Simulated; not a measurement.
Consider the substitution at a C–O bond: `C#COCF` + `B[SeH]` → `B[Se]CF` + `C#CO`.

Program: an electronic-structure code. Geometries: PBE0-D4/def2-TZVP. ΔE: electronic, gas phase. CCSD(T)/CBS is the MP2 limit (def2-TZVPP, def2-QZVPP) plus CCSD(T) − MP2 in def2-TZVPP, frozen cores. This one scheme is used for every species. DFT in def2-TZVPP. For Se outer-core shells are correlated without core-valence functions, which leaves a few kJ/mol of doubt a bond. Scalar relativity is left out up to krypton. Each species was taken in one conformer, which may not be the lowest.

```tsv
level	ΔE (kcal/mol)
LC-ωPBE	-2.8
CCSD/def2-TZVPP	-2.2
MP2/def2-QZVPP	-4.4
CCSD/CBS(def2)	-3.2
```

(1) What does CCSD(T)/CBS give? (Best estimate.)

Largest T1 diagnostic among the species: 0.013.

## Answers

(1) The calculation gave: -3.7 kcal/mol. The listed levels differ from it by 0.9, 1.5, -0.7, 0.5 kcal/mol.

From BLYP to BHLYP (50 % exact exchange), in def2-TZVPP and without D4, ΔE moves by +2.1 kcal/mol. Leaving LDA and LC-ωPBE aside and taking each functional with its dispersion term where it has one, the values, not all of them listed here, spread over 3.0 kcal/mol, from revPBE-D4 to BHLYP-D4. LDA lies +1.2 kcal/mol from PBE without D4.

CCSD(T)/CBS has its own doubt, a few kJ/mol and more with outer-core shells, so smaller differences from it don't rank the levels.

Wall times of runs on species here (5 to 8 atoms): revPBE-D4/def2-TZVPP single point (4 runs), 0.4 to 3.1 s each; CCSD(T)/def2-QZVPP single point (2 runs), 33 s to 3.2 min each. They ran on 2 to 4 threads of Arm Neoverse V1 or Arm Neoverse V2 (where recorded). Some hosts were shared, so the times are rough. The program was a development build.
